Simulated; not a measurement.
Reaction (redistribution): `C[Se][GeH2][F]` + `FB(F)C(F)(F)F` → `C[Se]B(F)F` + `[F][GeH2][C](F)(F)F`

Program: an electronic-structure code. Geometries: PBE0-D4/def2-TZVP. ΔE: electronic, gas phase. CCSD(T)/CBS is the MP2 limit (def2-TZVPP, def2-QZVPP) plus CCSD(T) − MP2 in def2-TZVPP, frozen cores. Functionals use def2-TZVPP. B3LYP here is the variant with VWN-RPA as its local correlation; programs differ in this. For Ge, Se outer-core shells are correlated without core-valence functions, which leaves a few kJ/mol of doubt a bond. Scalar relativity is left out up to krypton. Each species was taken in one conformer, which may not be the lowest.

`C[Se][GeH2][F]`:

Z-matrix (Å, degrees):
```
C
Se 1 1.958
H 1 1.089 2 106.1
H 1 1.088 2 110.4 3 -118.6
H 1 1.087 2 110.1 3 118.7
Ge 2 2.320 1 96.8 3 175.9
F 6 1.746 2 109.5 1 71.0
H 6 1.532 2 109.6 1 -172.4
H 6 1.536 2 111.6 1 -43.7
```

`FB(F)C(F)(F)F`:

Cartesian coordinates in Å:
```
F 0.552 -0.132 -1.885
B 0.427 -0.537 -0.651
F 0.895 -1.701 -0.290
C -0.305 0.391 0.450
F -1.368 -0.243 0.969
F 0.531 0.671 1.462
F -0.733 1.551 -0.054
```

`C[Se]B(F)F`:

Z-matrix (Å, degrees):
```
C
Se 1 1.952
H 1 1.087 2 110.0
H 1 1.088 2 106.3 3 -118.9
H 1 1.087 2 110.0 3 122.1
B 2 1.932 1 98.2 3 -59.8
F 6 1.319 2 119.8 1 -179.9
F 6 1.321 2 122.2 1 0.1
```

`[F][GeH2][C](F)(F)F`:

Z-matrix (Å, degrees):
```
Ge
C 1 2.007
F 1 1.733 2 105.0
H 1 1.529 2 110.0 3 -115.7
H 1 1.529 2 110.0 3 115.7
F 2 1.346 1 109.9 3 179.9
F 2 1.338 1 112.3 3 -60.8
F 2 1.338 1 112.3 3 60.5
```

Problem. Is it downhill or uphill in electronic energy at CCSD(T)/CBS, and by how much? (An estimate is asked.)

Solution. Computed: Uphill: ΔE = +22.4 kJ/mol.

Problem. What do these levels give: PBE0-D4, r2SCANh-D4, ωB97X-V, ωB97M-V, B2PLYP, r2SCAN, B3LYP, r2SCAN0, CAM-B3LYP, LC-ωPBE, CCSD/def2-TZVPP, MP2/def2-QZVPP? (Estimate.)

Solution. Computed: PBE0-D4 22.9, r2SCANh-D4 20.8, ωB97X-V 20.4, ωB97M-V 21.9, B2PLYP 22.8, r2SCAN 19.1, B3LYP 22.9, r2SCAN0 22.9, CAM-B3LYP 21.8, LC-ωPBE 19.2, CCSD/def2-TZVPP 22.5, MP2/def2-QZVPP 22.1 kJ/mol.

Largest T1 diagnostic among the species: 0.013.

From PBE to PBE0 (25 % exact exchange), in def2-TZVPP and without D4, ΔE moves by +3.9 kJ/mol. At CCSD(T), def2-SVP lies +4.0 kJ/mol from the extrapolated value and def2-TZVPP −1.7 kJ/mol.

Wall times of runs on species here (7 to 9 atoms): LC-wPBE/def2-TZVPP single point (2 runs), 1.7 to 2.2 s each; r2SCANh-D4/def2-TZVPP single point (4 runs), 3.6 to 4.7 s each; B97M-V/def2-TZVPP single point (4 runs), 4.4 to 7.5 s each; wB97M-V/def2-TZVPP single point (4 runs), 7.5 to 10 s each; PBE0-D4/def2-TZVP relaxation (4 runs), 15 to 29 s each; CCSD(T)/def2-TZVPP single point (4 runs), 93 s to 4.4 min each. They ran on 4 threads of various Arm Neoverse and Intel Xeon processors. The hosts were shared, and the program was a development build.
